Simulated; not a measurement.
`OCC[SiH2]S` + `OCO` → `OCO[SiH2]S` + `CCO`  (ligand exchange at the Si–C bond)

Isolated molecules relaxed with PBE0-D4/def2-TZVP; ΔE leaves out vibrations. CCSD(T)/CBS is the MP2 limit (def2-TZVPP, def2-QZVPP) plus CCSD(T) − MP2 in def2-TZVPP, frozen cores. This one scheme is used for every species. DFT in def2-TZVPP. B3LYP here is the variant with VWN-RPA as its local correlation; programs differ in this. Each species was taken in one conformer, which may not be the lowest.

```csv
level,ΔE (kJ/mol),difference from CCSD(T)/CBS
PBE-D4,-87.0,9.1
r2SCAN-D4,-97.9,-1.8
PBE0-D4,-89.2,6.9
ωB97X-V,-96.3,-0.2
ωB97M-V,-95.9,0.2
B2PLYP,-101.4,-5.3
PBE,-88.4,7.7
r2SCAN,-98.4,-2.3
B3LYP,-101.5,-5.4
HF/def2-TZVPP,-112.9,-16.8
MP2/def2-TZVPP,-97.3,-1.2
CCSD/def2-TZVPP,-98.3,-2.2
CCSD(T)/def2-TZVPP,-96.6,-0.5
HF/def2-QZVPP,-114.2,-18.1
MP2/def2-QZVPP,-97.4,-1.3
SCS-MP2/def2-QZVPP,-100.8,-4.7
CCSD(T)/CBS,-96.1,0
```

Largest T1 diagnostic among the species: 0.012.

In def2-TZVPP, CCSD(T) changes the Hartree–Fock value by +16.3 kJ/mol (the triples alone add +1.7 kJ/mol) and MP2 changes it by +15.6 kJ/mol.

CCSD(T)/CBS has its own doubt, a few kJ/mol and more with outer-core shells, so smaller differences from it don't rank the levels.

Wall times of runs on species here (7 to 13 atoms): PBE-D4/def2-TZVPP single point (4 runs), 1.1 to 2.6 s each; CCSD(T)/def2-TZVPP single point (4 runs), 12 s to 3.3 min each. They ran on 2 to 4 threads of AMD EPYC 7R13 or Arm Neoverse V2 (where recorded). Some hosts were shared with other jobs. The program was a development build.
